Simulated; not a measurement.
Pu II, 93 electrons, occupied as [Rn] 5f7 (not the ground configuration).

All-electron calculation, Dirac Kohn-Sham, PBE, spin-unpolarised, spherical densities, point nucleus; open shells fill j = l - 1/2 first. Program: a radial shooting solver on a logarithmic mesh with Libxc functionals.

Energy parts (eV):
| part | energy |
|---|---|
| total | -807955.13 |
| kinetic | 1004097.86 |
| electron-nucleus | -2098872.79 |
| Hartree | 300388.48 |
| exchange-correlation | -13568.68 |

Orbitals (lengths in bohr, moments of r in powers of bohr; r(max) is where P^2 peaks):
| orbital | occ. | eigenvalue (eV) | r(max) |
|---|---|---|---|
| 1s1/2 | 2 | -122104.3 | 0.007793 |
| 2s1/2 | 2 | -22989.19 | 0.04692 |
| 2p1/2 | 2 | -22175.00 | 0.03330 |
| 2p3/2 | 4 | -17909.87 | 0.04251 |
| 3s1/2 | 2 | -5842.103 | 0.1326 |
| 3p1/2 | 2 | -5473.572 | 0.1226 |
| 3p3/2 | 4 | -4485.134 | 0.1409 |
| 3d3/2 | 4 | -3909.704 | 0.1082 |
| 3d5/2 | 6 | -3711.765 | 0.1130 |
| 4s1/2 | 2 | -1506.546 | 0.2949 |
| 4p1/2 | 2 | -1339.725 | 0.2907 |
| 4p3/2 | 4 | -1079.236 | 0.3258 |
| 4d3/2 | 4 | -816.0804 | 0.3132 |
| 4d5/2 | 6 | -768.5459 | 0.3232 |
| 4f5/2 | 6 | -422.3358 | 0.2736 |
| 4f7/2 | 8 | -409.7187 | 0.2779 |
| 5s1/2 | 2 | -336.6585 | 0.6094 |
| 5p1/2 | 2 | -270.9817 | 0.6259 |
| 5p3/2 | 4 | -207.8533 | 0.6982 |
| 5d3/2 | 4 | -112.2650 | 0.7508 |
| 5d5/2 | 6 | -102.9195 | 0.7744 |
| 6s1/2 | 2 | -51.1332 | 1.302 |
| 6p1/2 | 2 | -32.6256 | 1.426 |
| 6p3/2 | 4 | -23.2237 | 1.641 |
| 5f5/2 | 6 | -4.7207 | 0.9941 |
| 5f7/2 | 1 | -3.8163 | 1.017 |

The highest occupied level is 5f7/2 at -3.816 eV. Summed over all electrons, <r^2> = 67.00 bohr^2, which gives a Langevin (diamagnetic) susceptibility term of -53.1 x 10^-6 cm^3/mol.

The calculation behind this took 0.32 s on one thread (processor not recorded).
